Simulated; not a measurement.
Two isomers of C3H10AlB: A = `B[CH2][Al]([CH3])[CH3]`, B = `CC[BH][AlH][CH3]`.

Calculated with an electronic-structure code (gas phase, PBE0-D4/def2-TZVP geometries, no zero-point term in ΔE). CBS: MP2 limit from def2 TZ/QZ plus the TZ coupled-cluster correction, frozen cores. Functionals use def2-TZVPP. B3LYP here is the variant with VWN-RPA as its local correlation; programs differ in this. One conformer a species, not always the lowest.

A:

```xyz
15

B     1.710   -0.142    1.536
C     1.387   -0.938    0.303
Al   -0.283   -0.018   -0.312
C    -1.988   -0.862    0.112
C    -0.137    1.604   -1.382
H     2.344    0.876    1.464
H     1.248   -0.447    2.603
H     1.049   -1.970    0.430
H     2.031   -0.800   -0.571
H    -2.151   -1.737   -0.528
H    -2.010   -1.224    1.144
H    -2.841   -0.194   -0.035
H     0.877    1.786   -1.746
H    -0.422    2.473   -0.776
H    -0.814    1.593   -2.242
```

B:

```xyz
15

C    -1.4264    1.5708   -0.1327
C    -0.3788    1.4831    0.9982
B    -0.2128   -0.0554    1.2386
Al    1.2994   -1.2961    0.3932
C     1.1677   -1.9776   -1.4438
H    -2.3786    1.1279    0.1686
H    -1.6127    2.6131   -0.4008
H    -1.0943    1.0559   -1.0390
H    -0.7754    2.0057    1.8750
H     0.5277    2.0049    0.6798
H    -1.1004   -0.5603    1.8843
H     2.5926   -1.6782    1.2570
H     1.2554   -1.1483   -2.1563
H     1.9436   -2.7062   -1.6894
H     0.1931   -2.4394   -1.6326
```

Question: Which isomer does CCSD(T)/CBS put lower? Give the gap. (Estimate.)

Answer: Computed: A, by 31.9 kcal/mol.

Question: Give E(B) − E(A) in kcal/mol with B3LYP-D4, r2SCAN-D4, CCSD(T)/def2-TZVPP, B2PLYP, CCSD/def2-TZVPP, PBE-D4, HF/def2-TZVPP. (Estimate.)

Answer: the program gave: B3LYP-D4 31.9, r2SCAN-D4 33.7, CCSD(T)/def2-TZVPP 31.4, B2PLYP 32.4, CCSD/def2-TZVPP 30.6, PBE-D4 31.4, HF/def2-TZVPP 27.6. None reverses the order clearly.

Largest T1 diagnostic: 0.011.

In def2-TZVPP, CCSD(T) changes the Hartree–Fock value by +3.8 kcal/mol (the triples alone add +0.8 kcal/mol) and MP2 changes it by +6.5 kcal/mol.

Wall times of runs on species here (15 atoms): PBE-D4/def2-TZVPP single point (2 runs), 3.5 to 3.6 s each; PBE0-D4/def2-TZVPP single point (2 runs), 4.1 s each; r2SCAN-D4/def2-TZVPP single point (2 runs), 7 s each; B3LYP-D4/def2-TZVPP single point (2 runs), 7 to 7.5 s each; PBE0-D4/def2-TZVP relaxation (2 runs), 93 s to 1.9 min each; CCSD(T)/def2-TZVPP single point (2 runs), 16 to 19 min each. They ran on 4 threads of Arm Neoverse V1. The hosts were shared with other jobs. The program was a development build.
